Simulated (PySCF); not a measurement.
Isomers of C3H7NSSi2.

All values: CAM-B3LYP/def2-SVPD (PySCF) at GFN2-xTB geometries, gas phase, one conformer each. Core orbitals are frozen in the response; Δα² is half the sum of the squared differences of the principal polarisabilities.

(1) Rank by dipole moment, highest first.
A. `[N:1]#[C:2][C@H:3]1[CH2:4][SiH2:5][S:6][SiH2:7]1` with C2–C3–C4–Si5 170°, C3–C4–Si5–S6 -33°, C4–Si5–S6–Si7 7°, Si5–S6–Si7–C3 14°
B. `[SiH3:1][SiH2:2][c:3]1[cH:4][n:5][cH:6][s:7]1` with Si1–Si2–C3–C4 -94°
C. `[N:1]#[C:2][C@@:3]1([SiH3:4])[CH2:5][Si@H:6]1[SH:7]` with C5–Si6–S7–H 57°
D. `[SiH3:1][SiH2:2][c:3]1[n:4][cH:5][cH:6][s:7]1` with Si1–Si2–C3–N4 -32°
E. `[CH2:1]=[CH:2][Si@H:3]([C:4]#[N:5])[S:6][SiH3:7]` with C1–C2–Si3–C4 -17°, C2–Si3–S6–Si7 162°
F. `[N:1]#[C:2][C@@:3]1([SiH3:4])[CH2:5][Si@@H:6]1[SH:7]` with C5–Si6–S7–H 69°

(2) Rank by mean static polarisability, lowest first.
A. `[N:1]#[C:2][C@H:3]1[CH2:4][SiH2:5][S:6][SiH2:7]1` with C2–C3–C4–Si5 170°, C3–C4–Si5–S6 -33°, C4–Si5–S6–Si7 7°, Si5–S6–Si7–C3 14°
B. `[N:1]#[C:2][C@@:3]1([SiH3:4])[CH2:5][Si@@H:6]1[SH:7]` with C5–Si6–S7–H 69°
C. `[SiH3:1][SiH2:2][c:3]1[n:4][cH:5][cH:6][s:7]1` with Si1–Si2–C3–N4 -32°

Answers

(1) F (4.50 D), C (4.21 D), A (3.04 D), E (2.52 D), B (1.42 D), D (1.24 D).

(2) A (15.65 Å³), B (16.48 Å³), C (16.94 Å³).

All values together:

```
                     SMILES  μ (D)  HOMO (eV)  LUMO (eV)  α (Å³)  Δα (Å³)
        [SiH3][SiH2]c1nccs1   1.24      -8.53      -0.10   16.94     7.59
        [SiH3][SiH2]c1cncs1   1.42      -8.55      -0.09   16.82     5.95
 N#C[C@@]1([SiH3])C[Si@H]1S   4.21      -8.45       0.19   16.35     5.05
   N#C[C@H]1C[SiH2]S[SiH2]1   3.04      -8.87       0.21   15.65     5.70
       N#C[Si@H]1C[SiH2]SC1   2.74      -8.42       0.20   15.65     5.61
N#C[C@@]1([SiH3])C[Si@@H]1S   4.50      -8.80       0.07   16.48     5.79
      C=C[Si@H](C#N)S[SiH3]   2.52      -8.95      -0.15   16.45     6.69
  N#C[C@@H]1[SiH2]CS[SiH2]1   3.80      -8.53       0.29   15.65     5.35
```

Conformers: `[SiH3:1][SiH2:2][c:3]1[n:4][cH:5][cH:6][s:7]1` with Si1–Si2–C3–N4 -32°; `[SiH3:1][SiH2:2][c:3]1[cH:4][n:5][cH:6][s:7]1` with Si1–Si2–C3–C4 -94°; `[N:1]#[C:2][C@@:3]1([SiH3:4])[CH2:5][Si@H:6]1[SH:7]` with C5–Si6–S7–H 57°; `[N:1]#[C:2][C@H:3]1[CH2:4][SiH2:5][S:6][SiH2:7]1` with C2–C3–C4–Si5 170°, C3–C4–Si5–S6 -33°, C4–Si5–S6–Si7 7°, Si5–S6–Si7–C3 14°; `[N:1]#[C:2][Si@H:3]1[CH2:4][SiH2:5][S:6][CH2:7]1` with C2–Si3–C4–Si5 134°, Si3–C4–Si5–S6 2°, C4–Si5–S6–C7 -24°, Si5–S6–C7–Si3 38°; `[N:1]#[C:2][C@@:3]1([SiH3:4])[CH2:5][Si@@H:6]1[SH:7]` with C5–Si6–S7–H 69°; `[CH2:1]=[CH:2][Si@H:3]([C:4]#[N:5])[S:6][SiH3:7]` with C1–C2–Si3–C4 -17°, C2–Si3–S6–Si7 162°; `[N:1]#[C:2][C@@H:3]1[SiH2:4][CH2:5][S:6][SiH2:7]1` with C2–C3–Si4–C5 -160°, C3–Si4–C5–S6 35°, Si4–C5–S6–Si7 -17°, C5–S6–Si7–C3 -7°.

Time and hardware: 8 timed runs behind this (TDDFT CAM-B3LYP/def2-SVPD; inputs of 14 atoms) took 56 to 94 s of wall time each (median 86 s), on one thread of Arm Neoverse N1 or Arm Neoverse V2. The hosts were shared with other jobs, which can slow a run.
